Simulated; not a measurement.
Two structures of C$_{3}$H$_{12}$Si, singlet, reached by relaxing down either side of one saddle point (PBE0-D4/def2-TZVP). Energies are electronic, without zero-point energy. Computed with an electronic-structure code (basis: def2-TZVPP and def2-QZVPP); correlated methods freeze the cores. Extrapolation: Hartree–Fock as exp(−7.88 √X), correlation as X^−2.97. First:

Si1  (-0.342, -0.417, -0.605)
H2  (1.118, -0.116, -0.655)
C3  (-0.595, -2.272, -0.603)
C4  (-1.194, 0.389, -2.064)
H5  (-0.874, 0.159, 0.663)
H6  (2.105, 1.343, 1.550)
C7  (1.591, 1.713, 2.437)
H8  (-0.192, -2.722, -1.514)
H9  (-0.095, -2.734, 0.251)
H10  (-1.658, -2.520, -0.546)
H11  (-1.042, 1.471, -2.058)
H12  (-0.804, -0.001, -3.008)
H13  (-2.270, 0.200, -2.040)
H14  (2.299, 2.234, 3.081)
H15  (1.154, 0.874, 2.978)
H16  (0.799, 2.398, 2.135)
(Å)

Second:

Si1  (-0.829, 0.045, 0.424)
H2  (2.667, -0.376, -1.781)
C3  (-0.347, -1.753, 0.214)
C4  (-0.950, 0.889, -1.244)
H5  (-2.168, 0.104, 1.085)
H6  (2.849, 0.007, -1.167)
C7  (0.413, 0.929, 1.514)
H8  (0.633, -1.841, -0.263)
H9  (-0.297, -2.263, 1.180)
H10  (-1.071, -2.285, -0.407)
H11  (-1.254, 1.934, -1.135)
H12  (0.014, 0.873, -1.760)
H13  (-1.682, 0.393, -1.885)
H14  (1.410, 0.910, 1.066)
H15  (0.479, 0.459, 2.498)
H16  (0.133, 1.976, 1.662)
(Å)

Which bonds change from the first to the second?

C₂H₈Si (C[SiH2]C) + CH₄ → C₃H₁₀Si (C[SiH](C)C) + H₂; bonds formed: Si1–C7, H2–H6; bonds broken: Si1–H2, H6–C7.

Give the saddle point's structure and its height above each. (An estimate is asked for; the value comes from the calculation.)

By the calculation: 324.6 kJ/mol above the first and 299.6 kJ/mol above the second (CCSD(T) at an estimated basis limit (MP2 extrapolated from triple and quadruple zeta, plus CCSD(T) − MP2 in triple zeta)).
Si1  (-0.282, -0.097, -0.059)
H2  (1.344, -0.074, -0.692)
C3  (-0.191, -1.962, -0.034)
C4  (-0.829, 0.839, -1.580)
H5  (-1.431, 0.172, 0.901)
H6  (1.232, 0.449, 0.304)
C7  (0.833, 1.005, 1.477)
H8  (0.265, -2.360, -0.942)
H9  (0.412, -2.293, 0.817)
H10  (-1.194, -2.379, 0.092)
H11  (-0.536, 1.890, -1.496)
H12  (-0.378, 0.437, -2.488)
H13  (-1.919, 0.807, -1.662)
H14  (1.888, 1.297, 1.576)
H15  (0.567, 0.364, 2.318)
H16  (0.219, 1.904, 1.468)
(Å)

T1 diagnostic: at most 0.011.

For scale, one of the runs: CCSD(T)/def2-TZVPP, 303 basis functions, launched by `dft run in.yaml --threads 8 --pin off --events-out ev --progress --plain --max-ram 19148MiB`. Hardware: 8 CPU threads of an Arm Neoverse V1, shared host. Wall time 2.4 min; peak host memory 11 GiB.
